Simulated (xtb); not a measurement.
C₂H₉ClSi₃, SMILES C[Si@H]1[Si@@H](Cl)[SiH2]C1. All values are semi-empirical tight-binding results from xtb (GFN2-xTB unless named), good for trends rather than for accurate numbers. Coordinates come from a GFN2-xTB optimisation. The structure was generated by enumeration; whether it is a known compound was not checked.

The orbital gap comes out as 3.47 eV. The dipole moment comes out as 1.46 D and the zero-point energy is 61.2 kcal/mol. The G − E(el) at 298.15 K (modified RRHO) is 38.4 kcal/mol. The static polarisability (D4 model) is 116.1 bohr³. The solvation energy, GFN2-xTB/ALPB(water) comes out as -1.5 kcal/mol. The solvation energy, GFN2-xTB/ALPB(toluene) is -3.6 kcal/mol.
